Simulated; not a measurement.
A set of 12 reactions (atomization), with CCSD(T)/CBS values in kJ/mol:

```csv
reaction,ΔE
`[CH3][Ge]([CH3])([OH])[F]` → 2 C• + F• + Ge• + 7 H• + O•,4513.7
`CO[SiH2]Cl` → C• + Cl• + 5 H• + O• + Si•,3202.4
`OC1=C(CCl)C1` → 4 C• + Cl• + 5 H• + O•,4426.3
`[Br][Al]1[CH2]O[CH2]1` → Al• + Br• + 2 C• + 4 H• + O•,3247.3
`C=C(F)BC` → B• + 3 C• + F• + 6 H•,4403.7
`FC[O][ZnH]` → C• + F• + 3 H• + O• + Zn (atom),2250.4
`CO[SiH2]P` → C• + 7 H• + O• + P• + Si•,3675.0
`C[Si](F)(F)Cl` → C• + Cl• + 2 F• + 3 H• + Si•,3236.8
`[F][InH][GeH3]` → F• + Ge• + 4 H• + In•,1764.1
`C[S][Mg][NH2]` → C• + 5 H• + Mg (atom) + N• + S•,2907.3
`CC(N)(F)C=O` → 3 C• + F• + 6 H• + N• + O•,4828.7
`OBNCS` → B• + C• + 6 H• + N• + O• + S•,4142.2
```

Computed with an electronic-structure code on PBE0-D4/def2-TZVP structures; ΔE is electronic, products minus reactants. CCSD(T)/CBS adds triple-zeta CCSD(T) − MP2 to the extrapolated MP2 energy (def2 sets, frozen cores). This one scheme is used for every species, atoms too. DFT in def2-TZVPP. B3LYP here is the variant with VWN-RPA as its local correlation; programs differ in this. Open shells (•) are unrestricted, without spin–orbit coupling. Spin–orbit coupling would lower the free atoms: a little for Al, B, C, Cl, F, O, S, Si; clearly for Br, Ge; strongly for In. Elements past krypton have def2 core potentials. Bonds to Br, Ge, In, Mg, Zn are less sure, by a few kJ/mol each and by 10 to 20 or more in all where they break to atoms, as the def2 sets lack core-valence functions. Scalar relativity is left out up to krypton. One conformer a species, not always the lowest. Close contacts that the SMILES don't draw, and that count in the energies: O···Al 2.36 Å in `[Br][Al]1[CH2]O[CH2]1`.

**Question.** Give the mean, mean absolute and largest difference (level minus CCSD(T)/CBS, kJ/mol) for: PBE-D4, PBE0-D4, B3LYP-D4, ωB97X-V, ωB97M-V, B2PLYP, PBE, MP2/def2-TZVPP, SCS-MP2/def2-TZVPP, CCSD(T)/def2-TZVPP, HF/def2-QZVPP, MP2/def2-QZVPP, MP2/CBS(def2), CCSD/CBS(def2). (Best estimate.)

**Answer.** Computed: 
| level | mean | mean absolute | largest |
| --- | --- | --- | --- |
| PBE-D4 | 70.6 | 76.7 | 199.1 |
| PBE0-D4 | -1.1 | 35.1 | 81.7 |
| B3LYP-D4 | -12.4 | 23.5 | -45.6 |
| ωB97X-V | 9.6 | 12.6 | 28.9 |
| ωB97M-V | 6.9 | 18.1 | 35.0 |
| B2PLYP | -43.9 | 43.9 | -65.9 |
| PBE | 52.5 | 61.5 | 176.6 |
| MP2/def2-TZVPP | -28.2 | 33.4 | -95.6 |
| SCS-MP2/def2-TZVPP | -53.3 | 53.3 | -71.2 |
| CCSD(T)/def2-TZVPP | -96.6 | 96.6 | -133.0 |
| HF/def2-QZVPP | -990.0 | 990.0 | -1464.3 |
| MP2/def2-QZVPP | 29.2 | 40.5 | 84.8 |
| MP2/CBS(def2) | 68.3 | 70.6 | 134.6 |
| CCSD/CBS(def2) | -55.5 | 55.5 | -89.5 |

The largest T1 diagnostic in the set is 0.018, for Al• (customary mark 0.045).

CCSD(T)/CBS is a level of theory with its own doubt, and the functionals carry their triple-zeta basis error, so these figures describe this set and don't rank the functionals.

Wall times of runs on species here (7 to 12 atoms): PBE-D4/def2-TZVPP single point (12 runs), 1.1 to 3.7 s each on 2 to 4 threads; B3LYP-D4/def2-TZVPP single point (12 runs), 1.9 to 9.5 s each on 2 to 4 threads; wB97M-V/def2-TZVPP single point (12 runs), 3.9 to 20 s each on 2 to 4 threads; B97M-V/def2-TZVPP single point (7 runs), 3 to 13 s each on 2 to 4 threads; PBE0-D4/def2-TZVP relaxation (12 runs), 9 s to 1.7 min each on 2 to 4 threads, plus one NVIDIA H100 GPU for one of the runs; PBE0-D4/def2-TZVP vibrational analysis (7 runs), 59 s to 3.1 min each on 2 to 4 threads, plus one NVIDIA H100 GPU for one of the runs. They ran on various AMD EPYC, Arm Neoverse and Intel Xeon processors (where recorded). Some hosts and some GPUs were shared, and the program was a development build.
